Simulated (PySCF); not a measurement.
**Two-component Hartree-Fock for Rf(90+) (rutherfordium, charge +90)**

Start: [Ne] 3s2 3p2; 3p1/2 filled at m_j = -1/2, +1/2. Calculated with PySCF 2.14 in an uncontracted even-tempered set (17 s from 42 bohr⁻², ratio 2.4; 15 p from 54 bohr⁻², ratio 2.4; 4 d from 180 bohr⁻², ratio 2.6; 4 f from 270 bohr⁻², ratio 2.6): generalised Hartree-Fock with the X2C-1e Hamiltonian and a Gaussian nucleus; one run each with spin-orbit coupling (SO) switched off, then screened by Boettger's factors.

| spinor shell | electrons | ε, spin-free (eV) | ε, screened SO (eV) | weight of nominal j (screened SO) | rms radius, screened SO (bohr) |
| --- | --- | --- | --- | --- | --- |
| 1s1/2 | 2 | -167470.9 | -167246.2 | 1.000 | 0.0125 |
| 2s1/2 | 2 | -40312.1 | -40227.1 | 1.000 | 0.0503 |
| 2p1/2 | 2 | -33799.8 | -39349.1 | 1.000 | 0.0414 |
| 2p3/2 | 4 | -33799.8 | -31996.3 | 1.000 | 0.0523 |
| 3s1/2 | 2 | -16108.3 | -16078.5 | 1.000 | 0.123 |
| 3p1/2 | 2 | -14300.3 | -15776.9 | 1.000 | 0.115 |

```json
{"quantity": "E (hartree)", "spin-free": "-26501.45098", "screened SO": "-26770.14223"}
{"quantity": "M_J", "spin-free": "0", "screened SO": "0"}
{"quantity": "⟨J²⟩", "spin-free": "2.000", "screened SO": "0.000"}
{"quantity": "⟨L²⟩", "spin-free": "2.000", "screened SO": "1.414"}
{"quantity": "⟨S²⟩", "spin-free": "2.000", "screened SO": "1.414"}
```

Breit and QED terms are absent; they matter most for the inner s and p1/2 levels.

Densities and radii are taken from the X2C orbitals without a picture-change correction, which distorts them close to the nucleus.

Without spin-orbit coupling the j labels of p, d and f shells carry no meaning; the spin-free column gives the mean over the occupied spinors of each nl shell.

Of two timed runs behind this, the shorter took 4.2 s of wall time and the longer 7.4 s, on one thread of Intel Xeon Platinum 8375C. The hosts were shared with other jobs. Work shared with other runs, such as the integrals, isn't counted.
